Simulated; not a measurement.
Isoelectronic series with 2 electrons, all held in the configuration [He], which need not be the ground one along the series. Calculated with a radial shooting solver on a logarithmic mesh with Libxc functionals: Dirac Kohn-Sham, PBE, spin-unpolarised, spherical densities, finite nucleus; Fermi nuclear charge, rms radius of each element as measured or else 0.836 A^(1/3) + 0.57 fm. Total energies (hartree) and mean radii <r> (bohr) (* marks an orbital that is empty in some or all of the ions):

ion     E (hartree)   2p3/2*   2p1/2*   2s1/2*     1s1/2
U90+     -9637.3404  0.05267  0.04331  0.05409   0.01359
Bk95+   -10927.8356  0.04964  0.03960  0.04985   0.01254
No100+  -12352.5539  0.04690  0.03613  0.04592   0.01156
Bh105+  -13932.4027  0.04441  0.03285  0.04223   0.01064
Cn110+  -15693.0020  0.04212  0.02971  0.03875  0.009770
Ts115+  -17669.9118  0.04002  0.02668  0.03545  0.008936

2p1/2 drops below 2s1/2 between Cn110+ and Ts115+.

Time and hardware: 6 timed runs behind this needed 0.02 s of wall time each, on one thread (processor not recorded).
